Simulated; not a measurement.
`CC(N)[SeH]` + H₂ → `CC[SeH]` + NH₃ at 400 K and 1 bar (hydrogenolysis of a C–N bond).

Isolated molecules relaxed with PBE0-D4/def2-TZVP; ΔE leaves out vibrations. CBS: MP2 limit from def2 TZ/QZ plus the TZ coupled-cluster correction, frozen cores. This one scheme is used for every species. For Se outer-core shells are correlated without core-valence functions, which leaves a few kJ/mol of doubt a bond. Scalar relativity is left out up to krypton. Each species was taken in one conformer, which may not be the lowest.

```
     species  CCSD(T)/CBS energy (Eh)  H − E (kJ/mol)  S (J/(mol·K))
`CC(N)[SeH]`              -2535.71753           267.3          354.9
          H₂                 -1.17544            38.0          139.0
   `CC[SeH]`              -2480.41858           216.4          322.5
         NH₃                -56.50880           104.2          203.1
```

H − E and S are ideal-gas, rigid-rotor, harmonic terms from PBE0-D4/def2-TZVP, for one conformer and one mirror image of each species. For small species the MP2-based limit differs from directly extrapolated CCSD(T) by up to some mEh (0.8 for H₂); such offsets cancel only in part. 1 Eh = 2625.50 kJ/mol, R = 8.31446 J/(mol·K).

By hand: ΔE, ΔH, ΔS and ΔG.

ΔE = (-2480.41858) + (-56.50880) − (-2535.71753) − (-1.17544) = -0.03441 Eh = -90.3 kJ/mol. Δ(H − E) = 216.4 + 104.2 − 267.3 − 38.0 = 15.3, so ΔH = -75.0 kJ/mol. ΔS = 322.5 + 203.1 − 354.9 − 139.0 = 31.7 J/(mol·K). ΔG = -75.0 − 400 × (31.7)/1000 = -87.7 kJ/mol.

By hand: the equilibrium constant, and the temperature at which ΔG would vanish if ΔH and ΔS stayed fixed.

log₁₀ K = −ΔG/(RT ln 10) = 11.5. ΔH and −TΔS have one sign here, so there is no such temperature.

ΔH outweighs TΔS. A doubt of 5 kJ/mol in ΔE shifts log₁₀ K by 0.7 here. Other conformers and mirror images would add mixing entropy, several J/(mol·K) or more a flexible species. These are equilibria of isolated gas molecules and say nothing of rates. Largest T1 diagnostic: 0.009 (customary marks: 0.02 for closed shells, 0.045 for open ones).

Wall times of runs on species here (2 to 11 atoms): PBE0-D4/def2-TZVP relaxation (4 runs), 0.15 to 22 s each; PBE0-D4/def2-TZVP vibrational analysis (4 runs), 0.15 s to 2.3 min each. They ran on 2 to 4 threads of AMD EPYC 7R13 or Arm Neoverse V2 (where recorded). Some hosts were shared, so the times are rough. The program was a development build.
